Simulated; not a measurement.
`C#C[SiH](N)[GaH2]`. Total charge 0; spin multiplicity 1.

Cartesian coordinates in Å:
```
C 1.062 2.272 -0.947
C 0.434 1.249 -0.801
Si -0.425 -0.348 -0.474
N -1.930 -0.217 0.349
Ga 1.171 -1.552 0.871
H 1.605 3.178 -1.087
H -0.702 -0.938 -1.809
H -2.719 0.208 -0.114
H -1.936 -0.002 1.333
H 1.082 -1.484 2.444
H 2.356 -2.366 0.236
```

(1) What are the harmonic wavenumbers in cm⁻¹ at PBE0-D4/def2-TZVP (finite differences of forces, unscaled)? (An estimate is asked.)

(2) Is this a minimum?

(3) Give the ideal-gas thermochemistry at 298.15 K and 1 bar (rigid rotor, harmonic oscillator; point group C1, symmetry number 1).

(4) And at 400, 500, 600, 800 and 1000 K?

(5) Rotational constants (cm⁻¹)?

Results:

(1) The program gave: 56, 109, 133, 146, 236, 283, 323, 375, 421, 439, 559, 609, 684, 705, 733, 751, 815, 863, 915, 1584, 1936, 1957, 2137, 2217, 3463, 3590, 3685.

(2) Yes, all 27 modes are real.

(3) Zero-point energy 177.8 kJ/mol; H(298) − E = 203.6 kJ/mol; entropy 388.3 J/(mol·K), of which translation 170.7, rotation 119.2, vibration 98.4; G(298) − E = 87.8 kJ/mol. Modes under 100 cm⁻¹ are hindered rotations or soft bends, so the harmonic entropy is rough.

(4) 
| T (K) | H − E (kJ/mol) | S (J/mol/K) | G − E (kJ/mol) |
| --- | --- | --- | --- |
| 400 | 218.4 | 430.9 | 46.1 |
| 500 | 234.7 | 467.1 | 1.1 |
| 600 | 252.2 | 498.9 | -47.2 |
| 800 | 290.0 | 553.3 | -152.6 |
| 1000 | 330.7 | 598.7 | -267.9 |

(5) 0.1064, 0.05033, 0.03694.

Wall-clock times of runs on this molecule (11 atoms): PBE0-D4/def2-TZVP relaxation, 68 s; PBE0-D4/def2-TZVP vibrational analysis, 3.1 min. They ran on 4 threads of Arm Neoverse V2. The hosts were shared, and the program was a development build.
